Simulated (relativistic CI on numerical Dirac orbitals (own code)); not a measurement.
**Line list: Electric-dipole lines, Fl¹¹⁺**

These numbers are calculated, not measured: Dirac-Coulomb-Breit CI, separate exchange-only KLI orbitals for each configuration, a model potential for QED, unscaled Slater integrals (own radial code, finite nucleus).

CI space (outside the closed core [Xe] 4f14 5d10 5f14 6s2): 6p⁶6d³, 6p⁶6d²7s, 6p⁶6d²6f, 6p⁶6d²7p, 6p⁵6d⁴, 6p⁶6d7s7p, 6p⁶6d6f7s, 6p⁶6d²6g, 6p⁶6d²7d, 6p⁶6d²5g, 6p⁶6d7s², 6p⁶6f7s², 6p⁶7s²7p, 6p⁶6g7s², 6p⁶7s²7d, 6p⁶6d6f², 6p⁶6f²7s, 6p⁶6f³, 6p⁶6f²7p, 6p⁶6f²6g, 6p⁶6f²7d, 6p⁶6d5g², 6p⁶5g²7s, 6p⁶5g²6f, 6p⁶5g²7p, 6p⁶5g²6g, 6p⁶5g²7d, 6p⁶6d7p², 6p⁶7s7p², 6p⁶6f7p², 6p⁶7p³, 6p⁶6g7p², 6p⁶7p²7d, 6p⁶6d5g7s, 6p⁶5g7s², 6p⁶5g6f7s, 6p⁶5g7s7p, 6p⁶5g6g7s, 6p⁶5g7s7d. Double excitations out of closed p, d and f shells are left out; levels of such configurations are missing from the list, as are those of other unlisted configurations, and high levels can miss mixing partners. These lack a partner that the ground configuration has and come out too high: 6p⁶6d²5g.

```
λ vac (Å)                Lower                   Upper   A (s⁻¹)  E lower (cm⁻¹)  E upper (cm⁻¹)
   177.18     6p⁶6d³ ⁴F3/2 [1]     6p⁵6d⁴ ²P°1/2 [158]  3.06e+11               0          564405
   177.92     6p⁶6d³ ⁴F3/2 [1]     6p⁵6d⁴ ⁴D°1/2 [154]  5.39e+10               0          562057
   180.45     6p⁶6d³ ⁴F5/2 [2]   6p⁶6d²6f ²G°7/2 [199]  2.32e+10           38820          592993
   180.68     6p⁶6d³ ⁴F5/2 [2]     6p⁵6d⁴ ²D°3/2 [196]  5.53e+10           38820          592283
   182.87     6p⁶6d³ ⁴P3/2 [3]     6p⁵6d⁴ ²D°3/2 [196]  5.87e+10           45461          592283
   184.68     6p⁶6d³ ⁴P1/2 [5]     6p⁵6d⁴ ²D°3/2 [196]  6.35e+10           50804          592283
   206.24     6p⁶6d³ ⁴F7/2 [8]     6p⁵6d⁴ ⁴F°9/2 [173]  3.23e+10           88388          573261
   210.56     6p⁶6d³ ⁴F9/2 [9]  6p⁶6d²6f ²H°11/2 [167]  2.05e+10           93469          568386
   211.19   6p⁶6d³ ²H11/2 [13]  6p⁶6d²6f ²K°13/2 [181]  2.55e+10          105070          578571
   214.95     6p⁶6d³ ⁴F5/2 [2]    6p⁶6d²6f ⁴G°7/2 [74]  1.59e+10           38820          504053
   215.75    6p⁶6d³ ²F7/2 [15]   6p⁶6d²6f ²H°9/2 [179]  1.99e+10          113674          577178
   218.49     6p⁶6d³ ²G7/2 [4]    6p⁶6d²6f ⁴H°9/2 [80]  1.34e+10           50117          507807
   219.17     6p⁶6d³ ²G9/2 [6]   6p⁶6d²6f ⁴I°11/2 [82]  1.89e+10           51750          508018
   237.82     6p⁶6d³ ⁴F5/2 [2]    6p⁶6d²7p ⁴F°3/2 [55]  2.27e+10           38820          459308
   238.26     6p⁶6d³ ⁴F9/2 [9]    6p⁶6d²7p ⁴D°7/2 [86]  2.46e+10           93469          513181
   238.68    6p⁶6d³ ²G9/2 [17]   6p⁶6d²7p ²F°7/2 [149]  2.18e+10          141904          560873
   239.15     6p⁶6d³ ⁴F7/2 [8]    6p⁶6d²7p ⁴D°5/2 [78]  3.28e+10           88388          506544
   239.25     6p⁶6d³ ⁴F7/2 [8]    6p⁶6d²7p ⁴F°7/2 [77]  1.63e+10           88388          506367
   240.09    6p⁶6d³ ²G9/2 [17]   6p⁶6d²7p ⁴F°9/2 [147]  2.28e+10          141904          558407
   241.41   6p⁶6d³ ²H11/2 [13]    6p⁶6d²7p ²G°9/2 [94]  4.01e+10          105070          519307
   242.38    6p⁶6d³ ²D5/2 [12]    6p⁶6d²7p ²P°3/2 [91]  4.31e+10          104663          517240
   243.51     6p⁶6d³ ²G7/2 [4]    6p⁶6d²7p ⁴F°5/2 [56]  2.49e+10           50117          460771
   243.77     6p⁶6d³ ²G9/2 [6]    6p⁶6d²7p ²G°7/2 [57]  3.22e+10           51750          461979
   243.89     6p⁶6d³ ⁴P5/2 [7]    6p⁶6d²7p ²P°3/2 [64]  2.77e+10           74497          484513
   244.54    6p⁶6d³ ²F7/2 [15]    6p⁶6d²7p ²F°7/2 [98]  2.31e+10          113674          522608
   291.99     6p⁶6d³ ⁴F3/2 [1]    6p⁶6d²7p ⁴D°1/2 [38]  2.09e+10               0          342478
   298.32     6p⁶6d³ ²G7/2 [4]    6p⁶6d²7p ²F°7/2 [46]  9.43e+09           50117          385332
   298.56     6p⁶6d³ ⁴F7/2 [8]    6p⁶6d²7p ²F°7/2 [48]  9.24e+09           88388          423328
   299.78     6p⁶6d³ ²G9/2 [6]    6p⁶6d²7p ²F°7/2 [46]  1.32e+10           51750          385332
   301.56     6p⁶6d³ ⁴F9/2 [9]    6p⁶6d²7p ²G°9/2 [49]  7.94e+09           93469          425074
   303.11     6p⁶6d³ ²G7/2 [4]    6p⁶6d²7p ²D°5/2 [44]  1.72e+10           50117          380035
   305.20     6p⁶6d³ ⁴F5/2 [2]    6p⁶6d²7p ⁴F°5/2 [40]  1.02e+10           38820          366471
   305.32     6p⁶6d³ ²G9/2 [6]    6p⁶6d²7p ²H°9/2 [43]  1.33e+10           51750          379278
   306.43     6p⁶6d³ ⁴F3/2 [1]    6p⁶6d²7p ²D°3/2 [36]  2.55e+10               0          326343
   311.52     6p⁶6d³ ⁴P3/2 [3]    6p⁶6d²7p ⁴F°5/2 [40]  8.52e+09           45461          366471
   312.50   6p⁶6d³ ²H11/2 [13]    6p⁶6d²7p ²G°9/2 [49]  1.47e+10          105070          425074
   321.71     6p⁶6d³ ⁴P5/2 [7]    6p⁶6d²7p ²F°7/2 [46]  6.79e+09           74497          385332
   364.78  6p⁶6d²7s ⁴P3/2 [25]    6p⁶6d²7p ⁴P°5/2 [97]  1.80e+10          247896          522034
   370.01  6p⁶6d²7s ⁴F7/2 [23]    6p⁶6d²7p ⁴F°7/2 [77]  1.28e+10          236102          506367
   370.84  6p⁶6d²7s ⁴F9/2 [31]  6p⁶6d²7p ⁴G°11/2 [151]  2.36e+10          291369          561030
   371.89  6p⁶6d²7s ⁴F7/2 [23]    6p⁶6d²7p ⁴G°9/2 [76]  2.42e+10          236102          505002
   371.92  6p⁶6d²7s ²G9/2 [26]   6p⁶6d²7p ²H°11/2 [95]  2.42e+10          252067          520940
   374.20  6p⁶6d²7s ²G9/2 [26]    6p⁶6d²7p ²G°9/2 [94]  1.48e+10          252067          519307
   374.48  6p⁶6d²7s ⁴F9/2 [31]   6p⁶6d²7p ⁴F°9/2 [147]  1.22e+10          291369          558407
   377.47  6p⁶6d²7s ⁴F5/2 [21]    6p⁶6d²7p ²G°7/2 [57]  2.30e+10          197057          461979
```

Terms are leading LS components. Brackets give the number of a level in order of energy, since labels repeat. The list gives strong lines, with weight on those to low levels, without lines whose two gauges differ by over a factor of 2.5, among the lowest 200 of 2362 levels, so that lines to higher ones, which can be the strongest, are missing. Levels whose partners in the same complex of configurations lie outside the list can be far off, and so can their lines. Rates are taken at the computed energies, electric ones in the length gauge.

At this charge energies of transitions that change n are usually good to better than 1 %, and those within a shell (Δn = 0) to a few per cent. Terms inside the open d or f shell come out 10 to 20 % too wide with unscaled integrals. Levels and lines within the n = 5 or 6 shells can be off by up to 10 % or somewhat more, and those that change n by about 2 %, since core polarisation is missing.

LS names give the leading component of a level, which can be under half, so a name can repeat, a term be missing and a line seem to break the LS rules.

Run time: the run behind this took 8 s on one thread of Intel Xeon Platinum 8375C (Ice Lake). The host was shared with other jobs.
